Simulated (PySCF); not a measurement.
Stepwise substitution at one centre (Al CH3-SH). Gas-phase values, no solvent. One relaxed conformer stands for each flexible species; it need not be the lowest. Strings in code marks are SMILES.

The HOMO–LUMO gap from two functionals at the same geometries (CAM-B3LYP-D3(BJ)/def2-TZVP), both in PySCF: PBE-D3(BJ)/def2-TZVP and TPSSh-D3(BJ)/def2-TZVP. 

| species | PBE-D3(BJ)/def2-TZVP (eV) | TPSSh-D3(BJ)/def2-TZVP (eV) |
|---|---|---|
| 0 of 3 CH3 replaced by SH (`[Al]([CH3])([CH3])[CH3]`) | 5.14 | 6.23 |
| 1 of 3 CH3 replaced by SH (`[CH3][Al]([CH3])[SH]` (C–Al–S–H torsion 179°)) | 5.06 | 6.08 |
| 2 of 3 CH3 replaced by SH | 5.04 | 6.05 |
| 3 of 3 CH3 replaced by SH | 5.09 | 6.17 |

Over these rows, drawn at random from the members with no instability flagged (it was tested for open shells, ions and some series alone), PBE minus TPSSh-D3(BJ): mean -1.04 eV, from -1.09 eV to -1.00 eV.
